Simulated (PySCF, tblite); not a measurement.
Isomers of C2H8O3Si2. All values are computed: GFN2-xTB (tblite) harmonic vibrations without scaling, gas phase. The method is semi-empirical: single wavenumbers can be off by several per cent or more. Modes of hydrogen on silicon can be 10 to 20 % off. One conformer each.

Electronic energies: PBE0/pcSseg-1 single points on the GFN2-xTB geometries (PySCF, gas phase).

```
                SMILES  electronic energy, lowest = 0 (kJ/mol)
O[Si@@H]1CC[Si@H](O)O1                                     0.0
  O=C(O)[SiH2]OC[SiH3]                                   444.7
  O=C([SiH3])OCO[SiH3]                                   476.7
   C[Si@H]1OCO[SiH2]O1                                    76.9
  O=C(C[SiH2]O)O[SiH3]                                   269.2
```

**Question.** How do GFN2-xTB zero-point energies change the relative energies?

**Answer.** 
```
                SMILES  ZPE (kJ/mol)  of it from modes above 1550 cm⁻¹  electronic (kJ/mol)  with ZPE, lowest = 0 (kJ/mol)  lowest mode (cm⁻¹)  rings
O[Si@@H]1CC[Si@H](O)O1         273.1                             143.2                  0.0                            0.0                  58      1
   C[Si@H]1OCO[SiH2]O1         270.6                             130.6                 76.9                           74.4                  64      1
  O=C(C[SiH2]O)O[SiH3]         250.5                             136.2                269.2                          246.6                  41      0
  O=C(O)[SiH2]OC[SiH3]         247.5                             133.9                444.7                          419.1                  20      0
  O=C([SiH3])OCO[SiH3]         244.6                             127.7                476.7                          448.2                  15      0
```

The zero-point energies span 28.5 kJ/mol, from `O=C([SiH3])OCO[SiH3]` to `O[Si@@H]1CC[Si@H](O)O1`. The order is unchanged.

**Question.** And how do the electronic energies of GFN2-xTB itself compare?

**Answer.** `O[Si@@H]1CC[Si@H](O)O1` 54.1; `C[Si@H]1OCO[SiH2]O1` 0.0; `O=C(C[SiH2]O)O[SiH3]` 219.6; `O=C(O)[SiH2]OC[SiH3]` 456.4; `O=C([SiH3])OCO[SiH3]` 403.4 kJ/mol, lowest = 0. Against the energies above, taken from the same isomer `O[Si@@H]1CC[Si@H](O)O1`, the largest difference is 131.0 kJ/mol.

**Question.** What do entropy and thermal enthalpy add at 298.15 K and 1 bar (rigid rotor, harmonic oscillator, one conformer each)?

**Answer.** 
```json
{"SMILES": "O[Si@@H]1CC[Si@H](O)O1", "point group": "C1", "symmetry number": "1", "S (J/(mol K))": "399.4", "H − H(0) (kJ/mol)": "27.97", "ZPE + H − H(0) − TS (kJ/mol)": "182.0"}
{"SMILES": "C[Si@H]1OCO[SiH2]O1", "point group": "C1", "symmetry number": "1", "S (J/(mol K))": "397.3", "H − H(0) (kJ/mol)": "27.03", "ZPE + H − H(0) − TS (kJ/mol)": "179.2"}
{"SMILES": "O=C(C[SiH2]O)O[SiH3]", "point group": "C1", "symmetry number": "1", "S (J/(mol K))": "419.0", "H − H(0) (kJ/mol)": "29.39", "ZPE + H − H(0) − TS (kJ/mol)": "154.9"}
```

Not tabulated: `O=C(O)[SiH2]OC[SiH3]` (lowest mode only 20 cm⁻¹); `O=C([SiH3])OCO[SiH3]` (lowest mode only 15 cm⁻¹).

Wall-clock times with 15 atoms in the input: PBE0/pcSseg-1 NMR shielding in PySCF (5 runs), 23 to 52 s each. They ran on one thread of Arm Neoverse N1 or Arm Neoverse V1. Each time covers all that its run computed. The hosts were shared with other jobs.
